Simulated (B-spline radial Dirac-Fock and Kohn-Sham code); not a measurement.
# Compton profile of No¹⁷⁺

System: No¹⁷⁺, configuration [Xe] 4f14 5d10 5f5 6s2.

Input file task.json (cfg lists n, l and occupation; rrms is the nuclear radius in fm):

```json
{"items": [{
  "Z": 102,
  "q": 17,
  "cfg": [[1, 0, 2], [2, 0, 2], [2, 1, 6], [3, 0, 2], [3, 1, 6], [3, 2, 10], [4, 0, 2], [4, 1, 6], [4, 2, 10], [4, 3, 14], [5, 0, 2], [5, 1, 6], [5, 2, 10], [5, 3, 5], [6, 0, 2]],
  "A": 259,
  "rrms": 5.8989,
  "do": ["scatter"],
  "s": [0.0, 0.05, 0.1, 0.15, 0.2, 0.25, 0.3, 0.35, 0.4, 0.45, 0.5, 0.6, 0.7, 0.8, 0.9, 1.0, 1.1, 1.2, 1.4, 1.6, 1.8, 2.0, 2.5, 3.0, 3.5, 4.0, 5.0, 6.0],
  "pz": [0, 0.1, 0.2, 0.3, 0.4, 0.5, 0.6, 0.8, 1.0, 1.2, 1.4, 1.6, 1.8, 2.0, 2.5, 3.0, 4.0, 5.0, 7.0, 10.0, 15.0, 20.0, 30.0, 40.0, 60.0, 100.0],
  "hv_scatter": [5000, 8047.8, 10000, 17479.3, 20000, 50000, 100000, 500000]
}]}
```

Command: `python xray_run.py task.json out`

Method: the impulse approximation on Dirac-Fock orbitals of the configuration average with a finite nucleus. Computed with a radial finite-basis atomic code. pz is in atomic units of momentum; subshell profiles are per electron, for a selection of subshells; open shells are spread over both j values by their weights.

```csv
pz,J total,J 2p1/2,J 4d5/2,J 5f7/2,J 6s1/2
0,5.721,0.0107,0.0514,0.103,0.333
0.2,5.700,0.0107,0.0514,0.103,0.324
0.3,5.675,0.0107,0.0514,0.103,0.313
0.4,5.640,0.0107,0.0514,0.103,0.299
0.5,5.597,0.0107,0.0514,0.103,0.282
0.6,5.548,0.0107,0.0514,0.103,0.262
0.8,5.435,0.0107,0.0514,0.103,0.218
1,5.312,0.0107,0.0514,0.103,0.173
1.2,5.187,0.0107,0.0514,0.103,0.132
1.4,5.067,0.0107,0.0514,0.103,0.0992
1.6,4.954,0.0107,0.0514,0.102,0.0749
1.8,4.845,0.0107,0.0514,0.102,0.0593
2,4.736,0.0107,0.0514,0.101,0.0507
2.5,4.440,0.0107,0.0513,0.0972,0.0461
3,4.077,0.0107,0.0511,0.0891,0.0441
4,3.247,0.0107,0.0499,0.0631,0.0236
5,2.568,0.0107,0.0471,0.0359,0.00921
7,1.847,0.0107,0.0365,0.00801,0.00669
10,1.233,0.0106,0.0169,0.00273,0.00170
15,0.6318,0.0103,0.00316,0.00194,0.000844
20,0.3661,0.00977,0.00226,0.000752,0.000262
30,0.1518,0.00783,0.00131,8.27e-05,8.76e-05
40,0.07477,0.00557,0.000425,1.03e-05,4.61e-05
60,0.02508,0.00237,3.98e-05,< 1e-6,4.28e-06
100,0.006316,0.000432,< 1e-6,< 1e-6,2.35e-06
```

J(0) = 5.721. The 5d5/2 subshell gives the largest part, 12 %.

Mean momentum ⟨p⟩ by subshell (a.u.): 1s1/2 138, 2s1/2 48.9, 2p1/2 62.8, 2p3/2 46.7, 3s1/2 23.7, 3p1/2 28.1, 3p3/2 23.3, 3d3/2 28.0, 3d5/2 26.7, 4s1/2 12.8, 4p1/2 14.4, 4p3/2 12.5, 4d3/2 14.1, 4d5/2 13.6, 4f5/2 15.0, 4f7/2 14.8, 5s1/2 6.78, 5p1/2 7.32, 5p3/2 6.46, 5d3/2 6.84, 5d5/2 6.60, 5f5/2 6.48, 5f7/2 6.39, 6s1/2 3.82.
